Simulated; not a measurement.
Am+, 94 electrons, occupied as [Rn] 5f7 7s1. All-electron calculation, scalar-relativistic Kohn-Sham, Slater X-alpha with alpha = 1.025, spin-polarised, spherical densities, finite nucleus; open shells are filled with parallel spins first (spin-orbit coupling, left out, can overturn this in heavy ions); Fermi nuclear charge, rms radius 5.9048 fm. Program: a radial shooting solver on a logarithmic mesh with Libxc functionals.

Radial electron density D(r) = 4 pi r^2 rho(r):

```
   r/bohr * D(r) (the largest magnitude, 188, reaches the edge; | marks zero)
 0.001168 |        *
 0.001609 |             *
 0.002198 |                  *
 0.003027 |                         *
 0.004135 |                               *
 0.005694 |                                     *
 0.007779 |                                        *
  0.01071 |                                      *
  0.01475 |                                   *
  0.02016 |                                    *
  0.02776 |                                              *
  0.03792 |                                                      *
  0.05222 |                                                  *
  0.07191 |                                           *
  0.09825 |                                                  *
   0.1353 |                                                *
   0.1848 |                                 *
   0.2545 |                                      *
   0.3505 |                              *
   0.4789 |              *
   0.6595 |            *
    0.901 |       *
    1.241 |    *
    1.695 | *
    2.334 |*
    3.215 *
    4.392 *
    6.048 *
    8.262 *
```

D(r) has 4 maxima, at r = 0.00803, 0.0404, 0.113, 0.276 bohr, and minima at 0.0164, 0.0708, 0.197 bohr, inside which lie 1.83, 10.77, 30.15 electrons.

Cost: the run behind this needed 0.6 s (wall time) on one thread (processor not recorded).
